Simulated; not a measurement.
Reactions of C2H6BrFSi (`FC([SiH3])CBr`).

Program: an electronic-structure code. Geometries: PBE0-D4/def2-TZVP. ΔE: electronic, gas phase. CBS: MP2 limit from def2 TZ/QZ plus the TZ coupled-cluster correction, frozen cores. This one scheme is used for every species, atoms too. DFT in def2-TZVPP. No spin–orbit coupling; open shells (•) take unrestricted orbitals. Spin–orbit coupling would lower the free atoms: a little for C, F, Si; clearly for Br. For Br outer-core shells are correlated without core-valence functions, so the limit isn't a true one: a few kJ/mol of doubt a bond, and 10 to 20 or more in all where bonds break to atoms. Scalar relativity is left out up to krypton. One conformer a species, not always the lowest. Close contacts that the SMILES don't draw, and that count in the energies: Br···B 2.47 Å in `CBCBr`.

```tsv
reaction	PBE-D4 (kcal/mol)	CCSD/CBS(def2) (kcal/mol)	CCSD(T)/CBS(def2) (kcal/mol)
`FC([SiH3])CBr` → Br• + 2 C• + F• + 6 H• + Si•	905.9	880.5	893.2
`FC([SiH3])CBr` + HCl → `FC([SiH3])CCl` + HBr	2.0	2.4	2.5
`FC([SiH3])CBr` → `CC[SiH](F)Br`	-88.6	-95.4	-94.6
`FC([SiH3])CBr` → `FC[SiH2]CBr`	-5.9	-6.5	-6.4
`FC([SiH3])CBr` → `FCC([SiH3])Br`	-2.6	-4.2	-4.3
`FC([SiH3])CBr` + H₂ → `CC(F)[SiH3]` + HBr	-16.9	-19.2	-17.9
`FC([SiH3])CBr` + HBr → `BrCBr` + `FC[SiH3]`	9.2	10.3	10.3
`FC([SiH3])CBr` → `FC([SiH3])Br` + `[CH2]` (triplet)	105.9	102.9	105.3
`FC([SiH3])CBr` + `BC` → `CBCBr` + `FC[SiH3]`	-12.7	-11.4	-11.7
`FC([SiH3])CBr` → `C[SiH2]C(F)Br`	-11.4	-10.1	-10.4
```

Largest T1 diagnostic: 0.012, for Si•.

Wall times of runs on species here (2 to 11 atoms): PBE-D4/def2-TZVPP single point (16 runs), 0.1 to 7 s each on 2 to 4 threads; PBE0-D4/def2-TZVP relaxation (16 runs), 0.15 to 33 s each on 2 to 4 threads, plus one NVIDIA H100 GPU for 5 of the runs. They ran on various AMD EPYC and Arm Neoverse processors (where recorded). Some hosts and some GPUs were shared, so the times are rough. The program was a development build.
